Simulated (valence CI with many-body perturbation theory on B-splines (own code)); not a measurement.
## Fm LXX: key properties

Calculated by relativistic CI+MBPT: three valence electrons over a frozen Dirac-Fock core [Ar] 3d10, radial functions for each j: 11 s, 11 p, 9 d, 7 f, 5 g, 2 h, 1 i, with the one-electron correlation potential Σ1 (screened to all orders), the two-electron term Σ2, the three-electron term Σ3, Breit, model QED; selected single and double excitations, second order for the rest (own B-spline code, finite nucleus).

No measured spectrum was set against this ion. As an estimate, large intervals hold to a few tenths of a per cent, small ones and those within an open d or f shell to about a per cent.

Levels are named by their leading jj configuration (3d3/2^4 stands for four electrons in 3d with j = 3/2), which in mixed levels can hold well under half, so a name can repeat and another be missing.

Rates and lifetimes use the calculated energies. Strong lines usually hold to 10 to 20 %, long lifetimes can be off by a factor of two.

Question: What is the ground level?

Answer: (4s^2 4p1/2) J=1/2, composition 100 % 4s2.4p 2P°, g = 0.650.

Question: Among levels below 1736.1 eV, which E1 lines absorb most strongly from the ground level?

Answer: to (4s^2 4d3/2) J=3/2 at 1.630 nm, f = 1.08; to (4s 4p1/2 4p3/2) J=3/2 at 1.816 nm, f = 0.564; to (4s 4p1/2 4p3/2) J=1/2 at 1.809 nm, f = 0.491.

Question: How well does LS coupling describe the low levels?

Answer: Among the lowest 20 levels the leading LS term, summed over configurations, holds 64 % on average. For single configurations the figures are 64 % in LS and 98 % in jj coupling. Terms mix most in the J = 3/2 level at 935.2 eV, where the leading one holds 32 %.

Question: Where does the other parity begin?

Answer: At (4s 4p1/2^2) J=1/2, 173.1 eV.

Question: What is the ionisation energy?

Answer: 5517.2 eV; NIST lists 5510 ± 50 eV (theoretical).

Question: What are the static dipole polarisabilities of the lowest levels?

Answer: (4s^2 4p1/2) J=1/2 0.00537 bohr³, of which the core gives 0.000465.

Question: Name the longest-lived excited levels whose lifetime is computed, and their main decay.

Answer: (4s 4p3/2 4d5/2) J=9/2 at 1493.9 eV lives 1.27 ns, mostly by M1 to (4s 4p1/2 4d5/2) J=7/2; (4s^2 4p3/2) J=3/2 at 500.8 eV lives 610 ps, mostly by E1 to (4s 4p1/2^2) J=1/2.

Time and hardware: the calculation behind this took 2 min of wall time on one thread of Arm Neoverse V1. The host was shared, so the time is rough.
